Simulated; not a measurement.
Consider the cleavage of the Si–Si bond: `CC[SiH](F)[SiH3]` + `[OH][GaH][SH]` → `[SiH3][O][GaH][SH]` + `CC[SiH2]F`.

Computed with an electronic-structure code on PBE0-D4/def2-TZVP structures; ΔE is electronic, products minus reactants. CCSD(T)/CBS adds triple-zeta CCSD(T) − MP2 to the extrapolated MP2 energy (def2 sets, frozen cores). This one scheme is used for every species. Functionals use def2-TZVPP. HSE06 is defined as in plane-wave codes. For Ga outer-core shells are correlated without core-valence functions, which leaves a few kJ/mol of doubt a bond. Scalar relativity is left out up to krypton. One conformer a species, not always the lowest.

```json
{"level": "PBE0-D4", "ΔE (kcal/mol)": "-22.0", "difference from CCSD(T)/CBS": "4.2"}
{"level": "r2SCANh-D4", "ΔE (kcal/mol)": "-24.8", "difference from CCSD(T)/CBS": "1.4"}
{"level": "HSE06-D4", "ΔE (kcal/mol)": "-22.0", "difference from CCSD(T)/CBS": "4.2"}
{"level": "CAM-B3LYP-D4", "ΔE (kcal/mol)": "-27.5", "difference from CCSD(T)/CBS": "-1.3"}
{"level": "r2SCAN", "ΔE (kcal/mol)": "-24.3", "difference from CCSD(T)/CBS": "1.9"}
{"level": "HSE06", "ΔE (kcal/mol)": "-21.9", "difference from CCSD(T)/CBS": "4.3"}
{"level": "HF/def2-TZVPP", "ΔE (kcal/mol)": "-32.9", "difference from CCSD(T)/CBS": "-6.7"}
{"level": "MP2/def2-TZVPP", "ΔE (kcal/mol)": "-28.5", "difference from CCSD(T)/CBS": "-2.3"}
{"level": "CCSD(T)/def2-TZVPP", "ΔE (kcal/mol)": "-26.6", "difference from CCSD(T)/CBS": "-0.4"}
{"level": "SCS-MP2/def2-QZVPP", "ΔE (kcal/mol)": "-29.4", "difference from CCSD(T)/CBS": "-3.2"}
{"level": "CCSD(T)/CBS", "ΔE (kcal/mol)": "-26.2", "difference from CCSD(T)/CBS": "0"}
```

Q: What do rigid-rotor, harmonic-oscillator terms from PBE0-D4/def2-TZVP frequencies (298.15 K, 1 bar) make of the CCSD(T)/CBS value? (Best estimate.)

A: Computed: ΔZPE = -0.4 kcal/mol, ΔH = -26.9 kcal/mol, ΔS = 0 J/(mol·K), ΔG = -26.9 kcal/mol.

Largest T1 diagnostic among the species: 0.014.

From BLYP to BHLYP (50 % exact exchange), in def2-TZVPP and without D4, ΔE moves by −5.1 kcal/mol. In def2-TZVPP, CCSD(T) changes the Hartree–Fock value by +6.3 kcal/mol (the triples alone add +0.8 kcal/mol) and MP2 changes it by +4.4 kcal/mol.

CCSD(T)/CBS has its own doubt, a few kJ/mol and more with outer-core shells, so smaller differences from it don't rank the levels.

Wall-clock times of runs on species here (6 to 14 atoms): PBE0-D4/def2-TZVPP single point (4 runs), 1.8 to 4.7 s each on 2 to 4 threads; r2SCANh-D4/def2-TZVPP single point (4 runs), 3 to 7.5 s each on 2 to 4 threads; B3LYP-D4/def2-TZVPP single point (4 runs), 2.5 to 7.5 s each on 2 to 4 threads; MP2/def2-QZVPP single point (2 runs), 10 to 34 s each on 2 to 4 threads; PBE0-D4/def2-TZVP relaxation (4 runs), 16 to 43 s each on 2 to 4 threads, plus one NVIDIA H100 GPU for 2 of the runs; PBE0-D4/def2-TZVP vibrational analysis (4 runs), 51 s to 4.4 min each on 2 to 4 threads, plus one NVIDIA H100 GPU for 2 of the runs. They ran on AMD EPYC 7R13 or Intel Xeon Platinum 8175M (where recorded). Some hosts and some GPUs were shared, and the program was a development build.
